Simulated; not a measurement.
The input:
Input:
```yaml
crystal:
  periodic: [false, false, false]
  atoms:
    - {symbol: C, position_ang: [0.00128034, -0.21316871, -1.07804677]}
    - {symbol: Cl, position_ang: [-0.00067229, 0.11193254, 0.56607046]}
    - {symbol: H, position_ang: [0.94272613, -0.30818573, -1.57707968]}
    - {symbol: H, position_ang: [-0.93897920, -0.31565514, -1.57783752]}
basis:
  gaussian:
    orbitals: cc-pVDZ
magnetization: {spin_polarized: true, initial_magnetization: 1}
correlation: {method: ccsd_t, electrons: outside_noble_gas}
```

What does this run give for the total energy, SCF-reference <S^2>, MP2 correlation energy, T1 diagnostic, coupled-cluster correlation energy (without the perturbative part)?


```json
{
 "total_energy": "-498.7756 Eh",
 "SCF-reference <S^2>": "0.765",
 "MP2 correlation energy": "-0.2548 Eh",
 "T1 diagnostic": "0.015",
 "coupled-cluster correlation energy (without the perturbative part)": "-0.2840 Eh"
}
```
